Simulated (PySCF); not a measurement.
C3H7O2, SMILES COCC[O], multiplicity 2. Atoms are numbered in the order given.

```xyz
12

C      1.9986     0.3899     0.0274
O      1.1351    -0.6196    -0.4269
C     -0.1796    -0.2002    -0.6789
C     -1.0151    -0.0646     0.6133
O     -2.2888     0.3337     0.4064
H      2.0643     1.2287    -0.6940
H      1.6921     0.8095     1.0068
H      2.9976    -0.0537     0.1451
H     -0.6452    -0.9706    -1.3132
H     -0.2136     0.7601    -1.2307
H     -0.9255    -0.9837     1.2377
H     -0.5636     0.7467     1.2413
```
Charge 0, spin multiplicity 2.

Geometry: B3LYP-D3(BJ)/def2-SVP. The isomer is the one that the SMILES or the coordinates give; other isomers of the formula were not compared. One conformer was computed; it need not be the lowest.

Two levels are set side by side: PBE/pcH-1 (PySCF) and B3LYP/pcH-1 (PySCF). Contact hyperfine couplings, same geometry. Differences are taken from unrounded values.

```json
[
 {"quantity": "A(iso) of 13C, atom C1 (MHz)", "B3LYP": "-0.1", "PBE": "-1.9", "PBE minus B3LYP": "-1.8"},
 {"quantity": "A(iso) of 17O, atom O2 (MHz)", "B3LYP": "-0.8", "PBE": "-2.0", "PBE minus B3LYP": "-1.2"},
 {"quantity": "A(iso) of 13C, atom C3 (MHz)", "B3LYP": "11.8", "PBE": "17.4", "PBE minus B3LYP": "5.5"},
 {"quantity": "A(iso) of 13C, atom C4 (MHz)", "B3LYP": "-38.3", "PBE": "-28.3", "PBE minus B3LYP": "10.0"},
 {"quantity": "A(iso) of 17O, atom O5 (MHz)", "B3LYP": "-48.8", "PBE": "-25.0", "PBE minus B3LYP": "23.8"},
 {"quantity": "A(iso) of 1H, atom H6 (MHz)", "B3LYP": "1.9", "PBE": "7.1", "PBE minus B3LYP": "5.2"},
 {"quantity": "A(iso) of 1H, atom H7 (MHz)", "B3LYP": "8.2", "PBE": "21.3", "PBE minus B3LYP": "13.1"},
 {"quantity": "A(iso) of 1H, atom H8 (MHz)", "B3LYP": "2.1", "PBE": "3.3", "PBE minus B3LYP": "1.2"},
 {"quantity": "A(iso) of 1H, atom H9 (MHz)", "B3LYP": "4.8", "PBE": "12.8", "PBE minus B3LYP": "8.0"},
 {"quantity": "A(iso) of 1H, atom H10 (MHz)", "B3LYP": "-2.7", "PBE": "-2.9", "PBE minus B3LYP": "-0.2"},
 {"quantity": "A(iso) of 1H, atom H11 (MHz)", "B3LYP": "63.0", "PBE": "35.7", "PBE minus B3LYP": "-27.2"},
 {"quantity": "A(iso) of 1H, atom H12 (MHz)", "B3LYP": "295.1", "PBE": "286.6", "PBE minus B3LYP": "-8.5"}
]
```

Rough cost on one machine, each run with all the roots and properties that it gave: B3LYP against PBE within a factor of 2.
